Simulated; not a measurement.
ClFGeH4OSi (`[F][GeH]([Cl])[O][SiH3]`). Charge 0, multiplicity 1.

Z-matrix (Å, degrees):
```
Ge
Cl 1 2.125
O 1 1.736 2 109.9
F 1 1.724 2 106.0 3 115.6
H 1 1.520 2 112.8 3 -124.3
Si 3 1.651 1 136.5 2 57.0
H 6 1.485 3 110.4 1 -22.0
H 6 1.482 3 107.6 1 -142.1
H 6 1.483 3 109.4 1 98.7
```

**Question.** List the harmonic frequencies (cm⁻¹, unscaled) at PBE0-D4/def2-TZVP. (Best estimate.)

**Answer.** The calculation gave: 21, 34, 87, 184, 222, 268, 442, 541, 698, 705, 720, 731, 745, 951, 957, 974, 1035, 2232, 2241, 2245, 2247.

**Question.** Is this a minimum?

**Answer.** Yes, all 21 modes are real.

**Question.** Give the ideal-gas thermochemistry at 298.15 K and 1 bar (rigid rotor, harmonic oscillator; point group C1, symmetry number 1).

**Answer.** Zero-point energy 109.3 kJ/mol; H(298) − E = 133.0 kJ/mol; entropy 397.6 J/(mol·K), of which translation 173.3, rotation 120.0, vibration 104.3; G(298) − E = 14.5 kJ/mol. Modes under 100 cm⁻¹ are hindered rotations or soft bends, so the harmonic entropy is rough.

Wall-clock times of runs on this molecule (9 atoms): PBE0-D4/def2-TZVP relaxation, 32 s; PBE0-D4/def2-TZVP vibrational analysis, 2.5 min. They ran on 4 threads of Arm Neoverse V1. The hosts were shared, and the program was a development build.
